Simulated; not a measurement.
All-electron atom: No+ in [Rn] 5f14 7s1.

Calculated with a radial shooting solver on a logarithmic mesh with Libxc functionals: scalar-relativistic Kohn-Sham, PBE, spin-polarised, spherical densities, point nucleus; open shells are filled with parallel spins first (spin-orbit coupling, left out, can overturn this in heavy ions).

Energy parts (hartree):
total: -36592.2470
kinetic: 45546.4160
electron-nucleus: -94953.7973
Hartree: 13387.2376
exchange-correlation: -572.1032

Orbitals (lengths in bohr, moments of r in powers of bohr):
orbital	occ.	eigenvalue (hartree)	<r^4>	<r^2>
1s up	1	-5530.122	1.093e-07	0.0001914
1s down	1	-5530.122	1.093e-07	0.0001914
2s up	1	-1077.557	0.00001417	0.002822
2s down	1	-1077.557	0.00001417	0.002822
2p up	3	-854.7961	0.00001473	0.002707
2p down	3	-854.7960	0.00001473	0.002707
3s down	1	-280.7202	0.0004997	0.01817
3s up	1	-280.7202	0.0004997	0.01817
3p down	3	-220.3941	0.0006589	0.02052
3p up	3	-220.3940	0.0006589	0.02052
3d down	5	-176.9015	0.0005179	0.01727
3d up	5	-176.9015	0.0005179	0.01727
4s up	1	-75.70392	0.009610	0.08212
4s down	1	-75.70380	0.009610	0.08212
4p up	3	-56.12694	0.01431	0.09940
4p down	3	-56.12677	0.01431	0.09940
4d up	5	-39.54927	0.01751	0.1073
4d down	5	-39.54908	0.01751	0.1073
4f up	7	-23.00093	0.01738	0.1006
4f down	7	-23.00082	0.01738	0.1006
5s down	1	-17.66939	0.1533	0.3316
5s up	1	-17.66929	0.1533	0.3316
5p down	3	-11.36708	0.2665	0.4332
5p up	3	-11.36692	0.2665	0.4332
5d up	5	-5.64068	0.5100	0.5825
5d down	5	-5.64066	0.5099	0.5825
6s up	1	-2.61176	3.826	1.623
6s down	1	-2.61018	3.803	1.619
6p up	3	-1.20182	11.91	2.770
6p down	3	-1.19565	11.60	2.741
5f up	7	-0.47057	4.730	1.395
5f down	7	-0.46863	4.457	1.373
7s up	1	-0.37228	255.2	12.96
7s down	0	-0.34124	239.5	12.58
6d up	0	-0.23006	248.1	11.33
6d down	0	-0.20412	212.9	10.47
7p up	0	-0.19885	1055	26.45

The highest occupied level is 7s up at -10.130 eV. For comparison, the ionisation energy in NIST's Atomic Spectra Database is 12.93 eV (theoretical). In exact Kohn-Sham theory the highest level is minus the ionisation energy, but local and semilocal functionals leave it too shallow, through self-interaction and a potential that decays too fast; potentials with the right tail come closer. The density falls to 0.001 e/bohr^3 at r = 4.28 bohr.

Cost: the run behind this took 0.57 s (wall time) on one thread (processor not recorded).
